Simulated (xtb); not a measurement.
C6H15O (SMILES CC(C)CC(C)[OH2+]), charge +1, singlet, at a GFN2-xTB geometry. Base run: GFN1-xTB run with xtb 6.7.1.

Geometry (Å):
```xyz
22

C      1.5169    -1.4197    -0.2438
C      1.4051    -0.0737     0.4841
C      2.0162     1.0398    -0.3638
C     -0.0269     0.2656     0.9379
C     -1.0541     0.3874    -0.1738
C     -2.3717     0.9832     0.2651
O     -1.3429    -1.0253    -0.6116
H      0.9988    -2.2174     0.2906
H      1.2091    -1.3527    -1.2921
H      2.5642    -1.7138    -0.2786
H      1.9929    -0.1492     1.4030
H      1.5403     1.1238    -1.3388
H      3.0702     0.8388    -0.5318
H      1.9363     1.9974     0.1423
H      0.0038     1.2181     1.4665
H     -0.3787    -0.4831     1.6511
H     -0.6477     0.9278    -1.0329
H     -2.7723     0.4434     1.1187
H     -2.2233     2.0189     0.5547
H     -3.1015     0.9672    -0.5411
H     -1.9074    -1.0467    -1.4088
H     -0.4546    -1.4651    -0.7443
```
Charge +1, spin multiplicity 1.
All else is at xtb's defaults.
Base energy -25.00483 Eh.

Variants of this job, named by their change:

```
change                        ΔE vs base (kcal/mol)  SCF cycles
----------------------------  ---------------------  ----------
base                                          0.000           9
charge = 0; multiplicity = 2                 -165.6          12
charge = 2; multiplicity = 4                  656.4          18
charge = 1; multiplicity = 5                  404.1          22
charge = 3; multiplicity = 1                 1033.3          15
charge = 1; multiplicity = 3                  183.3          14
charge = 2; multiplicity = 2                  455.9          15
```

All states are at the same geometry, so the differences are vertical. In GFN-xTB differences between charges lack an empirical shift and aren't ionisation energies, and spin states lack spin polarisation.
